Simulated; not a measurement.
Single points on BeC₄.

```yaml
crystal:
  periodic: [false, false, false]
  atoms:
    - {symbol: Be, position_ang: [0.236306, -1.130065, -0.044815]}
    - {symbol: C, position_ang: [-1.332516, -0.551940, -0.015344]}
    - {symbol: C, position_ang: [0.459900, 0.791453, 0.028728]}
    - {symbol: C, position_ang: [1.490235, -0.012499, -0.006974]}
    - {symbol: C, position_ang: [-0.853916, 0.903050, 0.038404]}
basis:
  gaussian: {orbitals: def2-TZVP, initial_orbitals: start.molden}
magnetization: {spin_polarized: true, initial_magnetization: 4}
correlation: {method: mp2}
scf: {omitted_lower_state_checks: [starts]}
output: {orbitals: {seedname: orbitals}}
```

The file start.molden holds the orbitals of an earlier run on this structure, at another level or in another basis.

```sh
$ dft run in.yaml --threads 4 --pin off --events-out ev --progress --plain --max-ram 3916MiB
```

Shortened log:

```
Functional definition: HF
944 factors; integrals over basis functions are off by at most 1.0e-3 eV
mean field evaluation 1: about -4511.9600 eV, gradient 1.5e1 eV
mean field evaluation 2: about -4513.0189 eV, gradient 1.2e0 eV
mean field evaluation 4: about -4513.0763 eV, gradient 1.3e-1 eV
mean field evaluation 8: about -4513.0764 eV, gradient 4.6e-6 eV
mean field -4513.07644758 eV, -165.8525003756 hartree, gradient 4.6e-6 eV, S^2 6.465351; 0 other end points of the search recorded, 0 dependent functions left out
4 core orbitals not correlated: weight in the atoms' cores, before any rotation towards them, 1.000 or more for the frozen orbitals, at most 0.000 for the correlated occupied ones
reference -4513.07644758 eV, -165.8525003756 hartree; 12, 8 occupied and 127, 131 virtual orbitals, 944 factors
second order -14.17506890 eV of doubles, -0.00000000 eV of singles
Total energy: -4527.25151649 eV, -166.3734245495 hartree
Checks for a lower state left out: starts
```

Hardware: 4 threads of Arm Neoverse V1 on a shared host. Wall time 1.1 s.

First input, but with `hamiltonian: {xc: r2scan, dispersion: d4}` and without the key `correlation` (abridged; 3.2 s):

```
Functional definition: r2SCAN
mean field -4537.59779056 eV, -166.7536431087 hartree, gradient 1.2e-5 eV, S^2 6.090925
Total energy: -4537.62387320 eV, -166.7546016281 hartree
Checks for a lower state left out: starts
```

The first input with `hamiltonian: {xc: pbe, dispersion: d4}` and without the key `correlation` (abridged; 1.6 s):

```
Functional definition: PBE
mean field -4533.90665166 eV, -166.6179962563 hartree, gradient 1.7e-5 eV, S^2 6.038348
Total energy: -4534.02730951 eV, -166.6224303505 hartree
Checks for a lower state left out: starts
```

As the first input, with `hamiltonian: {xc: {name: B2PLYP}}` and without the key `correlation`, `output` (abridged; 2.4 s):

```
Functional definition: B2PLYP
mean field -4530.77650882 eV, -166.5029656287 hartree, gradient 2.2e-6 eV, S^2 6.171333
4 core orbitals not correlated: weight in the atoms' cores, before any rotation towards them, 1.000 or more for the frozen orbitals, at most 0.000 for the correlated occupied ones
second order -18.94556559 eV of doubles, -0.00000000 eV of singles
Total energy: -4535.89195618 eV, -166.6909548515 hartree
Checks for a lower state left out: starts
```

First input, but with `hamiltonian: {xc: {name: LC-wPBE}}` and without the key `correlation` (abridged; 2 s):

```
Functional definition: LC-wPBE
mean field -4535.56660071 eV, -166.6789982585 hartree, gradient 2.1e-5 eV, S^2 6.148965
Total energy: -4535.56660071 eV, -166.6789982588 hartree
Checks for a lower state left out: starts
```

Geometry: PBE0-D4/def2-TZVP.

LC-ωPBE has ω = 0.4 bohr⁻¹. Correlated methods freeze 4 core orbitals. At MP2/def2-TZVP, B2PLYP/def2-TZVP, LC-ωPBE/def2-TZVP the charge 0 quintet is spin-contaminated (final ⟨S²⟩ up to 6.47, 6.00 for a pure state). At PBE0-D4/def2-TZVP a singlet of charge 0 lies 3.42 eV below the quintet, each at its own geometry. The structure comes from a short search, and lower isomers may exist.
